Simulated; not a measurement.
Values are calculated unless marked as measured or tabulated.
Question: These are the eigenvalues of the occupied orbitals of an atom or ion with whole-number occupations (eV). Code: a radial shooting solver on a logarithmic mesh with Libxc functionals. Model: scalar-relativistic Kohn-Sham, PBEsol, spin-polarised, spherical densities, finite nucleus; Fermi nuclear charge, rms radius of each element as measured or else 0.836 A^(1/3) + 0.57 fm.

orbital  eigenvalue
1s        -149891.5
2s        -29203.83
2p        -23253.08
3s        -7604.681
3p        -5990.370
3d        -4807.342
4s        -2045.054
4p        -1520.097
4d        -1069.326
4f        -619.2147
5s        -471.9596
5p        -302.3499
5d        -146.5211
6s         -63.7499
6p         -25.7152
5f          -5.8518
7s          -4.1436

Which element is it, and in what charge state? The configuration may be excited. Open shells, if any, are filled with parallel spins first.

Answer: Z = 102, nobelium, charge 0: No in [Rn] 5f14 7s2. The list shows which subshells hold electrons but not how many an open one holds; the 1s level, -5508.4 hartree, gives Z - s = 105.0 by -(Z - s)^2/2, which with screening and relativity narrows Z to a few neighbours, and the depths of the outer levels then fix element, charge and occupations together.

Cost: the run behind this needed 0.42 s (wall time) on one thread (processor not recorded).
